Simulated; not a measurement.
The thorium ion Th14+, 76 electrons, occupied as [Xe] 4f14 5d8 (the NIST ground configuration).

Calculated with a radial shooting solver on a logarithmic mesh with Libxc functionals: scalar-relativistic Kohn-Sham, PBE, spin-polarised, spherical densities, point nucleus; open shells are filled with parallel spins first (spin-orbit coupling, left out, can overturn this in heavy ions).

Energy parts (eV):
| part | energy |
|---|---|
| total | -718144.84 |
| kinetic | 838333.60 |
| electron-nucleus | -1794648.39 |
| Hartree | 250286.29 |
| exchange-correlation | -12116.35 |

Orbitals (lengths in bohr, moments of r in powers of bohr; r(90%) holds 90 % of the orbital's charge):
1s up: occ. 1; eigenvalue (eV) -110299.4; r(90%) 0.0260; <r^4> 2.192e-07; <r^2> 0.0002779; <r> 0.01408
1s down: occ. 1; eigenvalue (eV) -110299.4; r(90%) 0.0260; <r^4> 2.192e-07; <r^2> 0.0002779; <r> 0.01408
2s up: occ. 1; eigenvalue (eV) -20643.14; r(90%) 0.0924; <r^4> 0.00003036; <r^2> 0.004166; <r> 0.05918
2s down: occ. 1; eigenvalue (eV) -20642.72; r(90%) 0.0924; <r^4> 0.00003036; <r^2> 0.004166; <r> 0.05918
2p up: occ. 3; eigenvalue (eV) -17303.98; r(90%) 0.0897; <r^4> 0.00002714; <r^2> 0.003689; <r> 0.05486
2p down: occ. 3; eigenvalue (eV) -17303.62; r(90%) 0.0897; <r^4> 0.00002714; <r^2> 0.003689; <r> 0.05486
3s up: occ. 1; eigenvalue (eV) -5346.348; r(90%) 0.224; <r^4> 0.001073; <r^2> 0.02668; <r> 0.1526
3s down: occ. 1; eigenvalue (eV) -5346.167; r(90%) 0.224; <r^4> 0.001073; <r^2> 0.02668; <r> 0.1526
3p up: occ. 3; eigenvalue (eV) -4414.454; r(90%) 0.234; <r^4> 0.001263; <r^2> 0.02842; <r> 0.1565
3p down: occ. 3; eigenvalue (eV) -4414.256; r(90%) 0.234; <r^4> 0.001263; <r^2> 0.02841; <r> 0.1565
3d up: occ. 5; eigenvalue (eV) -3581.478; r(90%) 0.220; <r^4> 0.0009729; <r^2> 0.02362; <r> 0.1422
3d down: occ. 5; eigenvalue (eV) -3581.156; r(90%) 0.220; <r^4> 0.0009729; <r^2> 0.02362; <r> 0.1422
4s up: occ. 1; eigenvalue (eV) -1514.604; r(90%) 0.474; <r^4> 0.02193; <r^2> 0.1238; <r> 0.3313
4s down: occ. 1; eigenvalue (eV) -1514.215; r(90%) 0.474; <r^4> 0.02192; <r^2> 0.1238; <r> 0.3313
4p up: occ. 3; eigenvalue (eV) -1209.693; r(90%) 0.514; <r^4> 0.03018; <r^2> 0.1438; <r> 0.3560
4p down: occ. 3; eigenvalue (eV) -1209.334; r(90%) 0.514; <r^4> 0.03016; <r^2> 0.1438; <r> 0.3560
4d up: occ. 5; eigenvalue (eV) -894.4551; r(90%) 0.547; <r^4> 0.03816; <r^2> 0.1573; <r> 0.3698
4d down: occ. 5; eigenvalue (eV) -894.0312; r(90%) 0.547; <r^4> 0.03809; <r^2> 0.1573; <r> 0.3697
4f up: occ. 7; eigenvalue (eV) -557.0776; r(90%) 0.572; <r^4> 0.04534; <r^2> 0.1591; <r> 0.3683
4f down: occ. 7; eigenvalue (eV) -556.6041; r(90%) 0.571; <r^4> 0.04510; <r^2> 0.1588; <r> 0.3681
5s up: occ. 1; eigenvalue (eV) -504.2884; r(90%) 0.968; <r^4> 0.3866; <r^2> 0.5279; <r> 0.6880
5s down: occ. 1; eigenvalue (eV) -502.3349; r(90%) 0.967; <r^4> 0.3851; <r^2> 0.5266; <r> 0.6871
5p up: occ. 3; eigenvalue (eV) -408.8877; r(90%) 1.08; <r^4> 0.6010; <r^2> 0.6551; <r> 0.7656
5p down: occ. 3; eigenvalue (eV) -406.6513; r(90%) 1.08; <r^4> 0.6003; <r^2> 0.6543; <r> 0.7650
5d up: occ. 5; eigenvalue (eV) -304.1827; r(90%) 1.25; <r^4> 1.053; <r^2> 0.8565; <r> 0.8726
5d down: occ. 3; eigenvalue (eV) -301.8567; r(90%) 1.25; <r^4> 1.059; <r^2> 0.8580; <r> 0.8731

The highest occupied level is 5d down at -301.86 eV. The density falls to 0.001 e/bohr^3 at r = 2.04 bohr. Summed over all electrons, <r^2> = 17.24 bohr^2, which gives a Langevin (diamagnetic) susceptibility term of -13.7 x 10^-6 cm^3/mol. Spin moment in Bohr magnetons: 2.

Run on one thread of a shared host, so times are rough (Arm Neoverse V2): 0.29 s of CPU time, 0.29 s wall, 15 iterations on 2476 mesh points.
